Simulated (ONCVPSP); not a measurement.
**Pseudopotential generation for Dy (Z = 66): ONCV, PBE, scalar-relativistic.**

* Element: dysprosium
* Generator: ONCVPSP 4.0.1
* Type: optimised norm-conserving Vanderbilt (ONCV)
* Functional: PBE
* Relativity: scalar-relativistic
* Frozen core: [Kr] 4d10
* Valence charge: 20
* Reference configuration: 4f10 5s2 5p6 6s1.5 6p0.5
* Partial waves: 5s+6s: rc 2.35 bohr, ncon 5, nbas 8, qcut 6 1/bohr, 2 projectors; 5p+6p: rc 2.30 bohr, ncon 3, nbas 7, qcut 6 1/bohr, 2 projectors; d scattering state at 0.31 Ha: rc 1.85 bohr, ncon 5, nbas 8, qcut 5.5 1/bohr, 2 projectors, debl 0.9 Ha; 4f: rc 0.75 bohr, ncon 4, nbas 9, qcut 25.2 1/bohr, 2 projectors, debl 3.7 Ha
* Local potential: polynomial inside 0.65 bohr (lpopt 5, dvloc0 2 Ha)
* Core correction: Teter function fitted to the true core (icmod 2), fcfact 0.2

All-electron outer shells of the reference configuration (PBE, scalar-relativistic, ld1.x):

| shell | level (eV) | outermost node (bohr) | outermost maximum (bohr) |
| --- | --- | --- | --- |
| 4d | -153.74 | 0.26 | 0.53 |
| 5s | -49.68 | 0.63 | 1.16 |
| 5p | -26.10 | 0.67 | 1.33 |
| 6s | -4.17 | 1.57 | 3.44 |
| 4f | -3.84 | – | 0.54 |
| 6p | -1.49 | 1.92 | 4.76 |

(1) Does the generator finish with these settings?

Results:

(1) No. ONCVPSP 4.0.1 stopped with "sratom123: lschfb convergence ERROR n,l,iter= 4 3 4": the all-electron bound-state solver failed for one shell.

Cost: the ONCVPSP run behind this lasted 0.07 s of wall time on one thread (processor not recorded).
